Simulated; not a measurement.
All-electron atom: Po4+ in [Hg].

Method: Dirac Kohn-Sham, PBE, spin-unpolarised, spherical densities, finite nucleus; Fermi nuclear charge, rms radius 5.5628 fm; computed with a radial shooting solver on a logarithmic mesh with Libxc functionals.

Energy parts (eV):
total: -605104.16
kinetic: 710023.91
electron-nucleus: -1532750.22
Hartree: 228664.55
exchange-correlation: -11042.40

Orbitals (lengths in bohr, moments of r in powers of bohr; <r^-3> diverges for s and p1/2; r(max) is where P^2 peaks):
\begin{tabular}{lrrrrrrr}
orbital & occ. & eigenvalue (eV) & <1/r> & <r^4> & <r^-3> & r(max) & small-component weight \\ \hline
1s1/2 & 2 & -93076.46 & 105.1 & 3.139e-07 & - & 0.009480 & 1.03e-01 \\
2s1/2 & 2 & -16818.21 & 26.11 & 0.00004450 & - & 0.05549 & 2.39e-02 \\
2p1/2 & 2 & -16176.16 & 26.08 & 0.00002605 & - & 0.04041 & 2.40e-02 \\
2p3/2 & 4 & -13720.02 & 20.52 & 0.00004326 & 25480 & 0.04835 & 2.10e-02 \\
3s1/2 & 2 & -4112.350 & 9.569 & 0.001600 & - & 0.1562 & 8.09e-03 \\
3p1/2 & 2 & -3819.922 & 9.483 & 0.001378 & - & 0.1453 & 8.04e-03 \\
3p3/2 & 4 & -3268.108 & 8.026 & 0.001999 & 6077 & 0.1612 & 7.15e-03 \\
3d3/2 & 4 & -2787.413 & 7.927 & 0.001301 & 1070 & 0.1250 & 7.04e-03 \\
3d5/2 & 6 & -2670.870 & 7.608 & 0.001452 & 863.6 & 0.1293 & 6.80e-03 \\
4s1/2 & 2 & -987.7268 & 4.074 & 0.03445 & - & 0.3501 & 2.82e-03 \\
4p1/2 & 2 & -859.6076 & 3.965 & 0.03603 & - & 0.3472 & 2.72e-03 \\
4p3/2 & 4 & -722.7036 & 3.462 & 0.05122 & 1516 & 0.3793 & 2.38e-03 \\
4d3/2 & 4 & -513.9224 & 3.269 & 0.05784 & 244.1 & 0.3696 & 2.17e-03 \\
4d5/2 & 6 & -488.3698 & 3.157 & 0.06411 & 192.3 & 0.3793 & 2.09e-03 \\
4f5/2 & 6 & -216.8614 & 2.837 & 0.08899 & 43.54 & 0.3325 & 1.73e-03 \\
5s1/2 & 2 & -211.9405 & 1.719 & 0.7701 & - & 0.7542 & 7.89e-04 \\
4f7/2 & 8 & -210.8809 & 2.794 & 0.09401 & 41.16 & 0.3369 & 1.70e-03 \\
5p1/2 & 2 & -166.7682 & 1.600 & 1.007 & - & 0.7868 & 7.02e-04 \\
5p3/2 & 4 & -139.5868 & 1.416 & 1.482 & 297.5 & 0.8619 & 5.93e-04 \\
5d3/2 & 4 & -75.5384 & 1.156 & 3.469 & 34.43 & 0.9798 & 4.10e-04 \\
5d5/2 & 6 & -72.0128 & 1.116 & 3.931 & 26.60 & 1.008 & 3.87e-04 \\
6s1/2 & 2 & -53.7853 & 0.6892 & 22.32 & - & 1.722 & 1.65e-04 \\
\end{tabular}

The highest occupied level is 6s1/2 at -53.785 eV. For comparison, the ionisation energy in NIST's Atomic Spectra Database is 57 eV (theoretical). In exact Kohn-Sham theory the highest level is minus the ionisation energy, but local and semilocal functionals leave it too shallow, through self-interaction and a potential that decays too fast; potentials with the right tail come closer.

Cost: the run behind this needed 0.13 s of wall time on one thread (processor not recorded).
